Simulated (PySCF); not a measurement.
Method: shieldings: GIAO PBE0/pcSseg-1, GFN2-xTB geometry, in PySCF (no relativistic terms, one computed conformer, in vacuum, one averaged value for each set of equivalent atoms).

Shifts are taken against calculated references (same method and geometry level): ¹H (31.72 ppm) and ¹³C (186.93 ppm) vs TMS. Shifts are as computed. Against solution values, carbons near 30 ppm lie about +3 ppm off and those near 130 ppm about +5 ppm. Of 1211 compounds with measured shifts, 218 miss one by over three times the rms of a fit or turn the order of signals round; such compounds aren't used in these exercises.

Problem. Order these molecules by the shift of their most shielded carbon-bound hydrogen, lowest δ first.
A. CC(C)(C)c1cccnc1
B. CN(C)/C(=C/F)CF
C. O=C/C(F)=C\F

Solution. A (1.37 ppm, hydrogen on a methyl carbon), B (2.64 ppm, hydrogen on a methyl carbon bonded to N), C (7.53 ppm, hydrogen on a β carbon of a C=C–C=O unit).

Problem. Order these molecules by the shift of their most deshielded carbon, lowest δ first.
A. CC(C)(C)c1cccnc1
B. CN(C)/C(=C/F)CF
C. O=C/C(F)=C\F
D. C1CCCCC1

Solution. D (30.9 ppm, sp3 CH2 in a ring), B (142.9 ppm, β carbon of an enol-ether or enamine type C=C), A (155.5 ppm, aromatic CH next to a ring nitrogen), C (188.3 ppm, aldehyde carbonyl carbon).

Problem. How many ¹³C and ¹H signals does each give (equivalence by symmetry and fast rotation, but not about amide C–N or C=N bonds)? `O=C/C(F)=C\F`, `CC(C)(C)c1cccnc1`, `CN(C)/C(=C/F)CF`, `C1CCCCC1`

Solution. O=C/C(F)=C\F: 3 C, 2 H; CC(C)(C)c1cccnc1: 7 C, 5 H; CN(C)/C(=C/F)CF: 4 C, 3 H; C1CCCCC1: 1 C, 1 H.

Cost: 4 timed runs behind this (PBE0/pcSseg-1 NMR shielding; inputs of 8 to 23 atoms) took 6.4 to 60 s of wall time each, on one thread of Arm Neoverse N1 (where recorded). Some hosts were shared with other jobs.
